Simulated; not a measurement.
Species: Bk IV. Configuration: [Xe] 4f14 5d10 5f(up 4, down 4) 6p6 6s(up 1, down 1) (spins set by hand, not the high-spin state).

Calculated with a radial shooting solver on a logarithmic mesh with Libxc functionals: scalar-relativistic Kohn-Sham, BLYP, spin-polarised, spherical densities, finite nucleus; Fermi nuclear charge, rms radius 5.82 fm (estimated from 0.836 A^(1/3) + 0.57 fm).

Energy parts (eV):
part                       energy
total                  -872066.76
kinetic                1048786.12
electron-nucleus      -2226141.07
Hartree                 319443.18
exchange-correlation    -14154.99

Orbitals (lengths in bohr, moments of r in powers of bohr; r(max) is where P^2 peaks; r(90%) holds 90 % of the orbital's charge):
| orbital | occ. | eigenvalue (eV) | r(max) | <r^2> | r(90%) |
|---|---|---|---|---|---|
| 1s | 2 | -132097.9 | 0.007360 | 0.0002247 | 0.0235 |
| 2s | 2 | -25238.66 | 0.04444 | 0.003332 | 0.0828 |
| 2p | 6 | -20572.44 | 0.03857 | 0.003068 | 0.0819 |
| 3s | 2 | -6501.333 | 0.1262 | 0.02136 | 0.201 |
| 3p | 6 | -5221.700 | 0.1303 | 0.02340 | 0.212 |
| 3d | 10 | -4197.964 | 0.1068 | 0.01958 | 0.200 |
| 4s | 2 | -1727.690 | 0.2803 | 0.09743 | 0.420 |
| 4p | 6 | -1310.456 | 0.3021 | 0.1154 | 0.460 |
| 4d | 10 | -920.9505 | 0.3047 | 0.1250 | 0.487 |
| 4f | 14 | -519.5684 | 0.2619 | 0.1203 | 0.495 |
| 5s | 2 | -414.1950 | 0.5741 | 0.4036 | 0.847 |
| 5p | 6 | -281.6745 | 0.6405 | 0.5174 | 0.964 |
| 5d | 10 | -150.4896 | 0.7168 | 0.7040 | 1.14 |
| 6s | 2 | -82.0697 | 1.206 | 1.925 | 1.86 |
| 6p | 6 | -50.3834 | 1.450 | 2.968 | 2.34 |
| 5f | 8 | -31.6035 | 0.8896 | 1.635 | 1.85 |

The highest occupied level is 5f at -31.604 eV. The electron density at the nucleus is 1.055e+07 e/bohr^3 (large components only). The density falls to 0.001 e/bohr^3 at r = 3.42 bohr.

Timing: the run behind this took 0.46 s of wall time on one thread (processor not recorded).
